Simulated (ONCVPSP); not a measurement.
# What one change does to a pseudopotential (polonium (Po), ONCV)

```json
{"Element": "Po", "Generator": "ONCVPSP 4.0.1", "Type": "optimised norm-conserving Vanderbilt (ONCV)", "Functional": "LDA (Perdew-Wang 92)", "Relativity": "fully relativistic", "Frozen core": "[Xe] 4f14", "Valence charge": "16", "Reference configuration": "5d10 6s2 6p4", "Partial waves": "6s: rc 1.95 bohr, ncon 4, nbas 9, qcut 2.7 1/bohr, 1 projector; 6p: rc 2.45 bohr, ncon 4, nbas 8, qcut 3.5 1/bohr, 2 projectors, debl 0.3 Ha; 5d: rc 1.70 bohr, ncon 4, nbas 8, qcut 9.1 1/bohr, 2 projectors, debl 3.5 Ha", "Local potential": "polynomial inside 1.30 bohr (lpopt 2, dvloc0 6 Ha)", "Core correction": "Teter function, fcfact 2.5, rcfact 1.3"}
```

Open shells are filled in proportion to 2j + 1.

Change: scalar-relativistic.

Cutoffs: the cutoffs (Ha) at which the residual kinetic energy of the hardest occupied pseudo-wave falls to 1 and 0.1 mHa per electron; they do not see the model core or the augmentation charge, which bear on the density cutoff. Errors are all-electron minus pseudo energies relative to the spin-unpolarised reference configuration.

Problem. What does the change do?

Solution. The potential gets neither clearly harder nor softer (54 Ha and 64 Ha → 54 Ha and 64 Ha); of the 4 tests that both files solve, the error grows in 4 and shrinks in 0 by more than 15 % and 0.3 meV (median size 5.9 → 14.4 meV); neither file shows a bound ghost.

| quantity | base | changed |
| --- | --- | --- |
| cutoff, loose | 54 Ha | 54 Ha |
| cutoff, tight | 64 Ha | 64 Ha |
| loose cutoff by channel | s 54 Ha, p 5.7 Ha, d 29 Ha | s 54 Ha, p 5.6 Ha, d 29 Ha |
| bound ghosts | none | none |
| GHOST(+) flags under 300 eV | none | none |
| error for 5d10 6s2 6p3, meV [ΔE 9.61 → 9.43 eV] | +0.3 | -4.3 |
| error for 5d10 6s2 6p2, meV [ΔE 27.10 → 26.71 eV] | +2.4 | -11 |
| error for 5d10 6s2 6p1, meV [ΔE 53.21 → 52.58 eV] | +9.4 | -18 |
| error for 5d9 6s2 6p5, meV [ΔE 28.89 → 29.29 eV] | -70 | -91 |
| s: phases at 1.97 bohr within 0.05 rad from the reference energy up to (Ha; the scan ends near 5) | 0.4 | 0.4 |
| rms error of d²Exc/dni dnj with the model core, mHa | 4.81 | 2.44 |

The phases are scanned on a grid, which can step over a narrow ghost, so a range of agreement may be shorter than given.

Timing: of two timed runs behind this, the shorter needed 4.5 s of wall time and the longer 6.8 s, on one thread (processor not recorded).
